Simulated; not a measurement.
Task: These are the eigenvalues of the occupied orbitals of an atom or ion with whole-number occupations (hartree). Calculated with a radial shooting solver on a logarithmic mesh with Libxc functionals: scalar-relativistic Kohn-Sham, LDA (Slater exchange, Perdew-Wang correlation), spin-polarised, spherical densities, finite nucleus; Fermi nuclear charge, rms radius of each element as measured or else 0.836 A^(1/3) + 0.57 fm.

orbital  eigenvalue
1s up     -6237.907
1s down   -6237.907
2s up     -1241.864
2s down   -1241.860
2p up     -963.0279
2p down   -963.0243
3s up     -328.2815
3s down   -328.2798
3p up     -253.3299
3p down   -253.3282
3d up     -203.1563
3d down   -203.1535
4s up     -91.04274
4s down   -91.03949
4p up     -66.73134
4p down   -66.72816
4d up     -47.62815
4d down   -47.62451
4f up     -29.19765
4f down   -29.19424
5s up     -22.33253
5s down   -22.32547
5p up     -14.33210
5p down   -14.32544
5d up      -7.54067
5d down    -7.53306
6s up      -3.59923
6s down    -3.56221
6p up      -1.63569
6p down    -1.56889
5f up      -1.32947
5f down    -1.31039
7s up      -0.29929
7s down    -0.23064
6d up      -0.19912

Which element is it, and in what charge state? The configuration may be excited. Open shells, if any, are filled with parallel spins first.

Result: Z = 107, bohrium, charge 0: Bh in [Rn] 5f14 6d5 7s2. The list shows which subshells hold electrons but not how many an open one holds; the 1s level, -6237.9 hartree, gives Z - s = 111.7 by -(Z - s)^2/2, which with screening and relativity narrows Z to a few neighbours, and the depths of the outer levels then fix element, charge and occupations together.

The run behind this took 2.4 s (wall time) on one thread (processor not recorded).
